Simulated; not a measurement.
A set of 12 reactions (ligand exchange), with CCSD(T)/CBS values in kJ/mol:

```tsv
reaction	ΔE
`C[O][Al]([CH3])[NH2]` + HCl → `C[O][Al]([CH3])[Cl]` + NH₃	-84.9
`[Cl][GeH2][GeH2][Cl]` + `C[SeH]` → `C[Se][GeH2][Cl]` + `[Cl][GeH3]`	-35.0
`[SiH3][N]([SiH3])[Zn][Cl]` + H–F → `[F][Zn][N]([SiH3])[SiH3]` + HCl	66.8
`[SiH3][N]([SiH3])[Zn][Cl]` + `[SiH3]N[SiH3]` → `[SiH3][N]([SiH3])[Zn][N]([SiH3])[SiH3]` + HCl	89.0
`CN(C)B(N)N` + `O[SiH3]` → `NB(N)O[SiH3]` + `CNC`	-40.5
`[CH3][In]([CH3])[SiH3]` + HCl → `[CH3][In]([SiH3])[Cl]` + CH₄	-169.1
`C[O][Mo](=[S])(=[S])[Cl]` + NH₃ → `[NH2][Mo](=[S])(=[S])[Cl]` + CH₃OH	30.1
`[OH][Zr]([F])([Cl])[SeH]` + `CCO` → `CC[O][Zr]([OH])([F])[Cl]` + H₂Se	-45.2
`C[Si](N)(N)F` + H₂S → `C[Si](N)(N)S` + H–F	92.8
`C[SiH](F)BN` + H₂S → `C[SiH](F)BS` + NH₃	43.0
`ClC[SiH]1CC1` + H₂Te → `[TeH][SiH]1CC1` + `CCl`	-77.5
`CC(C)(C)N[Si](Cl)(Cl)Cl` + `OB(O)O` → `OB(O)O[Si](Cl)(Cl)Cl` + `CC(C)(C)N`	-33.4
```

Computed with an electronic-structure code on PBE0-D4/def2-TZVP structures; ΔE is electronic, products minus reactants. CBS: MP2 limit from def2 TZ/QZ plus the TZ coupled-cluster correction, frozen cores. This one scheme is used for every species. DFT in def2-TZVPP. B3LYP here is the variant with VWN-RPA as its local correlation; programs differ in this. Elements past krypton have def2 core potentials. For Ge, In, Mo, Se, Te, Zr outer-core shells are correlated without core-valence functions, which leaves a few kJ/mol of doubt a bond. Scalar relativity is left out up to krypton. One conformer a species, not always the lowest.

**Question.** Give the mean, mean absolute and largest difference (level minus CCSD(T)/CBS, kJ/mol) for: PBE-D4, r2SCAN-D4, B3LYP-D4, ωB97X-V, ωB97M-V, PBE, r2SCAN, MP2/def2-TZVPP, CCSD/def2-TZVPP, HF/def2-QZVPP, SCS-MP2/def2-QZVPP, HF/CBS(def2), MP2/CBS(def2), CCSD/CBS(def2). (Best estimate.)

**Answer.** Computed: 
| level | mean | mean absolute | largest |
| --- | --- | --- | --- |
| PBE-D4 | 0.0 | 4.0 | -9.9 |
| r2SCAN-D4 | -0.6 | 3.1 | -8.3 |
| B3LYP-D4 | 0.1 | 4.2 | -7.8 |
| ωB97X-V | 0.4 | 3.9 | -7.7 |
| ωB97M-V | 1.4 | 3.2 | 8.4 |
| PBE | 0.4 | 3.0 | -10.5 |
| r2SCAN | -0.6 | 3.9 | -8.7 |
| MP2/def2-TZVPP | -0.7 | 2.8 | -9.9 |
| CCSD/def2-TZVPP | 0.8 | 4.3 | 9.0 |
| HF/def2-QZVPP | -0.6 | 14.6 | 34.0 |
| SCS-MP2/def2-QZVPP | -1.1 | 2.2 | -4.3 |
| HF/CBS(def2) | -0.6 | 14.6 | 34.1 |
| MP2/CBS(def2) | -1.3 | 4.0 | -8.3 |
| CCSD/CBS(def2) | 0.1 | 2.6 | 5.8 |

The largest T1 diagnostic in the set is 0.024, for `[NH2][Mo](=[S])(=[S])[Cl]` (customary mark 0.02).

CCSD(T)/CBS is a level of theory with its own doubt, and the functionals carry their triple-zeta basis error, so these figures describe this set and don't rank the functionals.

Wall-clock times of runs on species here (2 to 19 atoms): PBE-D4/def2-TZVPP single point (40 runs), 0.2 to 16 s each on 2 to 4 threads, plus one NVIDIA H100 GPU for 4 of the runs; wB97X-V/def2-TZVPP single point (40 runs), 0.4 to 20 s each on 2 to 4 threads, plus one NVIDIA H100 GPU for 4 of the runs; CCSD(T)/def2-QZVPP single point (11 runs), 0.75 to 87 s each on 2 threads, plus one NVIDIA H100 GPU for 2 of the runs; PBE0-D4/def2-TZVP vibrational analysis (34 runs), 1.2 s to 5.5 min each on 2 to 4 threads, plus one NVIDIA H100 GPU for one of the runs. They ran on various AMD EPYC, Arm Neoverse and Intel Xeon processors (where recorded). Some hosts and some GPUs were shared, and the program was a development build.
